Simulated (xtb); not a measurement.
C3H7BO2, SMILES OCB1CCO1. All values are semi-empirical tight-binding results from xtb (GFN2-xTB unless named), good for trends rather than for accurate numbers. Geometry optimised at GFN2-xTB. This is a generated structure with no PubChem entry under its InChIKey; it may be hypothetical. Other conformers were not sampled.

Estimate the properties. (Estimate from the structure and the level; the computed values follow.)


```json
{
 "orbital_gap": "5.11 eV",
 "dipole_moment": "3.18 D",
 "zero_point_energy": "64.0 kcal/mol",
 "G − E(el) at 298.15 K (modified RRHO)": "44.6 kcal/mol",
 "static polarisability (D4 model)": "54.9 bohr³",
 "solvation energy, GFN2-xTB/ALPB(water)": "-4.2 kcal/mol",
 "solvation energy, GFN2-xTB/ALPB(methanol)": "-6.2 kcal/mol"
}
```

Give the IR lines (harmonic; lines under 4 % of the strongest left out, lines within 3 cm⁻¹ merged). (An estimate is asked for; the answer gives what the named calculation found.)

ν (cm⁻¹): 54 (w), 136 (w), 162 (w), 199 (s), 325 (w), 813 (m), 908 (m), 1008 (m), 1032 (m), 1055 (m), 1099 (m), 1176 (m), 1225 (m), 1254 (s), 1288 (vs), 1337 (m), 1442 (w), 1465 (w), 2846 (m), 2925 (m), 2964 (m), 2976 (m), 3029 (m), 3036 (w), 3564 (w) (against the strongest line: vs over 80 %, s over 45 %, m over 15 %, w over 4 %, vw less)
